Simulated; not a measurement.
Cost and result up the ladder for trans-RuMe2(dmpm)2 (C₁₂H₃₄P₄Ru) (51 atoms). Total charge 0; singlet. Geometry: PBE-D4/def2-SVP.

Cartesian coordinates in Å:
```
C 2.0967 0.4962 -0.2511
C -2.1597 -0.6577 0.3397
C -1.6539 2.0671 2.5914
C 0.7623 3.1848 1.5583
C 0.8226 0.5393 2.9320
C -0.5763 -2.0398 3.0244
C 2.1577 -2.0055 2.1720
C -1.2110 -2.6397 -2.2545
C 1.6291 -2.6413 -1.9889
C 0.2540 -0.2239 -3.0464
C -2.2286 1.2725 -2.6517
C 0.2245 2.6995 -2.4441
P -0.1266 1.5635 1.6707
P 0.5811 -1.0566 1.9663
P 0.1697 -1.5355 -1.7034
P -0.5266 1.0812 -1.9415
Ru -0.0719 -0.0261 0.0194
H 2.7220 -0.3797 -0.5422
H 2.5940 0.8950 0.6654
H 2.3001 1.2681 -1.0294
H -2.2496 -1.7631 0.4528
H -2.8530 -0.3840 -0.4872
H -2.6294 -0.2281 1.2534
H -2.2938 2.6788 1.9244
H -2.2266 1.1604 2.8655
H -1.4133 2.6468 3.5059
H 1.7538 3.0134 1.0974
H 0.1839 3.8594 0.8950
H 0.8846 3.6695 2.5482
H 0.4692 0.5631 3.9856
H 1.8954 0.8237 2.9078
H -1.5433 -1.5052 3.0886
H -0.1694 -2.2095 4.0422
H -0.7679 -3.0170 2.5375
H 2.0438 -2.9955 1.6855
H 2.4242 -2.1543 3.2382
H 2.9687 -1.4580 1.6547
H -1.3205 -3.4691 -1.5275
H -2.1576 -2.0666 -2.2471
H -1.0307 -3.0589 -3.2655
H 2.5571 -2.0726 -1.7870
H 1.5793 -3.4888 -1.2754
H 1.6537 -3.0403 -3.0233
H -0.2165 -0.4386 -4.0313
H 1.3206 0.0429 -3.2014
H -2.7692 0.3102 -2.5714
H -2.1978 1.5936 -3.7130
H -2.7883 2.0211 -2.0562
H -0.2895 3.5136 -1.8939
H 0.1297 2.8846 -3.5333
H 1.2931 2.7069 -2.1555
```

The program on 4 threads of AMD EPYC 7R13 on a shared host and a share (37 GiB) of an NVIDIA H100 80GB HBM3. Times are rough, and most runs start from the orbitals of an earlier one. PBE0-D4/def2-TZVP serves as the yardstick here, not as an exact answer. Differences are given only for rows in sets of like size (and for xTB, whose basis is part of the method), since another set adds its own error. Binding counts from free atoms at the same level (C triplet, P quartet, Ru quintet, H doublet; other spins of the atoms weren't run), without zero-point energy or a counterpoise term.

In the def2 sets Ru takes a core potential; there is no spin–orbit coupling. HSE06 is defined as in plane-wave codes, on full-range PBE exchange. Correlated methods freeze 32 core orbitals; core or outer-core shells of Ru are correlated, in sets that lack core-valence functions. Single mean-field runs in def2-SVP, def2-TZVP are fitted with def2-universal-jkfit. No other spin state of charge 0 was run. Another isomer (singlet) lies 2.00 eV lower at PBE0-D4/def2-TZVP; other spin states weren't run for this one.

Correlated methods converge slowly with the basis.

| level | functions | wall time |
| --- | --- | --- |
| PBE-D4/def2-SVP | 441 | 7 s |
| PBE-D4/def2-TZVP (with forces) | 764 | 7 s |
| HSE06-D4/def2-TZVP | 764 | 7 s |
| PBE0-D4/def2-SVP | 441 | 7.5 s |
| r2SCAN-D4/def2-TZVP | 764 | 7.5 s |
| PBE0-D4/def2-TZVP | 764 | 8 s |
| MP2/def2-TZVP | 764 | 13 s |

(1) Estimate what each level gives for the binding energy per atom (eV).

Results:

(1) 
```csv
level,binding energy per atom (eV),difference from PBE0-D4/def2-TZVP (eV)
PBE-D4/def2-SVP,3.97,–
PBE-D4/def2-TZVP (with forces),3.96,0.06
HSE06-D4/def2-TZVP,3.90,0.00
PBE0-D4/def2-SVP,3.91,–
r2SCAN-D4/def2-TZVP,3.90,-0.01
PBE0-D4/def2-TZVP,3.90,0.00
MP2/def2-TZVP,3.79,-0.11
```
